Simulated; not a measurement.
Species: Bk71+. Configuration: [Ar] 3d8.

All-electron calculation, Dirac Kohn-Sham, BLYP, spin-unpolarised, spherical densities, finite nucleus; open shells fill j = l - 1/2 first; Fermi nuclear charge, rms radius 5.82 fm (estimated from 0.836 A^(1/3) + 0.57 fm). Program: a radial shooting solver on a logarithmic mesh with Libxc functionals.

Energy parts (eV):
| part | energy |
|---|---|
| total | -737375.83 |
| kinetic | 958133.55 |
| electron-nucleus | -1783111.12 |
| Hartree | 96637.68 |
| exchange-correlation | -9035.94 |

Orbitals (lengths in bohr, moments of r in powers of bohr; r(max) is where P^2 peaks; r(90%) holds 90 % of the orbital's charge):
| orbital | occ. | eigenvalue (eV) | r(max) | r(90%) | <r^2> | small-component weight |
|---|---|---|---|---|---|---|
| 1s1/2 | 2 | -136894.6 | 0.007360 | 0.0235 | 0.0002248 | 1.44e-01 |
| 2s1/2 | 2 | -30160.13 | 0.04464 | 0.0824 | 0.003258 | 3.46e-02 |
| 2p1/2 | 2 | -29377.68 | 0.03131 | 0.0709 | 0.002211 | 3.48e-02 |
| 2p3/2 | 4 | -24341.12 | 0.04086 | 0.0852 | 0.003349 | 2.88e-02 |
| 3s1/2 | 2 | -11131.14 | 0.1246 | 0.195 | 0.02011 | 1.26e-02 |
| 3p1/2 | 2 | -10790.91 | 0.1147 | 0.186 | 0.01782 | 1.26e-02 |
| 3p3/2 | 4 | -9533.804 | 0.1325 | 0.210 | 0.02305 | 1.09e-02 |
| 3d3/2 | 4 | -9030.585 | 0.1008 | 0.186 | 0.01690 | 1.07e-02 |
| 3d5/2 | 4 | -8775.690 | 0.1055 | 0.192 | 0.01825 | 1.03e-02 |

The highest occupied level is 3d5/2 at -8775.7 eV. The density falls to 0.001 e/bohr^3 at r = 0.47 bohr. The electron density at the nucleus is 9.356e+06 e/bohr^3. Summed over all electrons, <r^2> = 0.3335 bohr^2, which gives a Langevin (diamagnetic) susceptibility term of -0.264 x 10^-6 cm^3/mol. For comparison, the ionisation energy in NIST's Atomic Spectra Database is 8850 eV (theoretical). In exact Kohn-Sham theory the highest level is minus the ionisation energy, but local and semilocal functionals leave it too shallow, through self-interaction and a potential that decays too fast; potentials with the right tail come closer.

Beside tabulated values, note that spin-unpolarised runs miss the spin-polarisation part of the exchange energy of open shells.

The run behind this needed 0.07 s of wall time on one thread (processor not recorded).
